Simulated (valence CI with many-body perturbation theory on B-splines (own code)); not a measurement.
Results of a calculation; reference values are marked as such.
## At LXXII: magnetic and hyperfine properties of the levels

Level of theory: configuration interaction combined with many-body perturbation theory (CI+MBPT): four valence electrons over a frozen Dirac-Fock core [Ne], a basis of 11 s, 11 p, 10 d, 8 f, 5 g, 2 h functions for each j, with the one-electron correlation potential Σ1, the two-electron term Σ2, the three-electron term Σ3, Breit, model QED; selected CI, second order for the rest, scaled by the run's own slope (own B-spline code, finite nucleus).

The last digits are not significant, and no measured levels were compared; by estimate large intervals hold to a few tenths of a per cent, small ones and those within an open d or f shell to about a per cent. Among the levels kept, up to 580 cm⁻¹ of a level comes from second order outside the variational space, and about a tenth of that is noise between levels of different J, which matters for small intervals.

A/g_I is the dipole constant over the nuclear g factor μ/I (μ in nuclear magnetons, uniformly magnetised nucleus), B/Q the quadrupole constant per barn. Both hold the static response of the core; the bare values leave it out. Large factors of s and p1/2 electrons are usually good to 5 to 10 %; those of open d and f shells near neutrality can be off by tens of per cent, and small factors of p3/2, d and f electrons come from cancelling terms and can be off by a factor of two or in sign, in half-filled shells by more. B is blank for J = 1/2, where it vanishes, and for nearly pure S terms. Energies count from the lowest level. Levels with J = 0 are left out.

Levels are named by their leading jj configuration (3d3/2^4 stands for four electrons in 3d with j = 3/2), which in mixed levels can hold well under half, so a name can repeat and another be missing. Letters in brackets count levels of one name in rising energy.

| Level | E (Ry) | g | A/g_I (MHz) | A/g_I bare | B/Q (MHz/b) | B/Q bare |
| --- | --- | --- | --- | --- | --- | --- |
| (3s^2 3p1/2 3p3/2) J=1 | 50.71 | 1.484 | -551000 | -537000 | 364000 | 360000 |
| (3s^2 3p1/2 3p3/2) J=2 | 51.50 | 1.152 | 1250000 | 1240000 | 693000 | 686000 |
| (3s 3p1/2^2 3p3/2) J=2 | 66.38 | 1.499 | 3080000 | 3020000 | 693000 | 685000 |
| (3s 3p1/2^2 3p3/2) J=1 | 68.63 | 1.046 | -2080000 | -2030000 | 343000 | 339000 |
| (3s^2 3p1/2 3d3/2) J=2 | 70.00 | 0.750 | 1150000 | 1130000 | 150000 | 153000 |
| (3s^2 3p1/2 3d3/2) J=1 | 74.12 | 0.889 | -1130000 | -1100000 | 132000 | 133000 |
| (3s^2 3p1/2 3d5/2) J=2 | 83.11 | 1.276 | -518000 | -504000 | 112000 | 114000 |
| (3s^2 3p1/2 3d5/2) J=3 | 83.27 | 1.096 | 721000 | 713000 | 122000 | 125000 |
| (3s 3p1/2^2 3d3/2) J=1 | 86.06 | 0.454 | -2630000 | -2570000 | 63600 | 65300 |
| (3s 3p1/2^2 3d3/2) J=2 | 86.73 | 1.106 | 2980000 | 2940000 | 124000 | 127000 |
| (3s 3p1/2^2 3d5/2) J=3 | 98.76 | 1.330 | 1970000 | 1940000 | 118000 | 121000 |
| (3s 3p1/2^2 3d5/2) J=2 | 99.99 | 1.030 | -1800000 | -1760000 | 94800 | 97500 |
| (3s^2 3p3/2^2) J=2 | 102.87 | 1.310 | 356000 | 355000 | 34900 | 34500 |
| (3s 3p1/2 3p3/2^2) J=2 [a] | 116.15 | 1.524 | 1890000 | 1860000 | 98800 | 97600 |
| (3s 3p1/2 3p3/2^2) J=3 | 117.85 | 1.306 | 2700000 | 2650000 | 29400 | 29200 |
| (3s 3p1/2 3p3/2^2) J=2 [b] | 119.96 | 1.087 | 338000 | 339000 | -21200 | -20700 |
| (3s 3p1/2 3p3/2^2) J=1 [a] | 120.10 | 1.258 | 1920000 | 1900000 | -481000 | -476000 |
| (3s 3p1/2 3p3/2^2) J=1 [b] | 121.18 | 1.326 | 2200000 | 2160000 | 405000 | 401000 |
| (3s^2 3p3/2 3d3/2) J=3 | 123.98 | 1.068 | 352000 | 353000 | 814000 | 810000 |
| (3s^2 3p3/2 3d3/2) J=1 | 124.64 | 1.115 | 456000 | 454000 | -364000 | -361000 |
| (3s^2 3p3/2 3d3/2) J=2 | 124.68 | 1.053 | -34500 | -26500 | -45600 | -45100 |
| (3s^2 3p3/2 3d5/2) J=4 | 133.24 | 1.233 | 179000 | 181000 | 885000 | 879000 |
| (3s^2 3p3/2 3d5/2) J=2 | 134.17 | 1.212 | 114000 | 118000 | -472000 | -465000 |
| (3s 3p1/2 3p3/2 3d3/2) J=2 [a] | 134.28 | 1.129 | 745000 | 738000 | -33200 | -32800 |
| (3s 3p1/2 3p3/2 3d3/2) J=1 [a] | 134.99 | 1.109 | 1050000 | 1040000 | -330000 | -328000 |
| (3s 3p1/2 3p3/2 3d3/2) J=3 [a] | 135.49 | 1.115 | 1740000 | 1720000 | 266000 | 264000 |
| (3s^2 3p3/2 3d5/2) J=3 | 135.97 | 1.205 | 196000 | 197000 | -46200 | -42900 |
| (3p1/2^2 3p3/2^2) J=2 | 136.34 | 1.214 | 1130000 | 1120000 | -49600 | -49900 |
| (3s^2 3p3/2 3d5/2) J=1 | 136.93 | 1.069 | -60700 | -53500 | 118000 | 118000 |
| (3s 3p1/2 3p3/2 3d3/2) J=4 | 137.03 | 1.138 | 2110000 | 2080000 | 745000 | 741000 |
| (3s 3p1/2 3p3/2 3d3/2) J=2 [b] | 138.20 | 0.907 | 1360000 | 1350000 | -253000 | -249000 |
| (3s 3p1/2 3p3/2 3d3/2) J=3 [b] | 138.88 | 1.211 | 1720000 | 1700000 | 615000 | 610000 |
| (3s 3p1/2 3p3/2 3d3/2) J=1 [b] | 139.28 | 1.617 | 4400000 | 4330000 | 253000 | 251000 |
| (3s 3p1/2 3p3/2 3d3/2) J=3 [c] | 139.61 | 0.970 | 392000 | 392000 | 601000 | 599000 |

Timing: the run behind this needed 2.3 min of wall time on one thread of Intel Xeon Platinum 8259CL (Skylake/Cascade Lake). The host was shared with other jobs, which can slow a run.
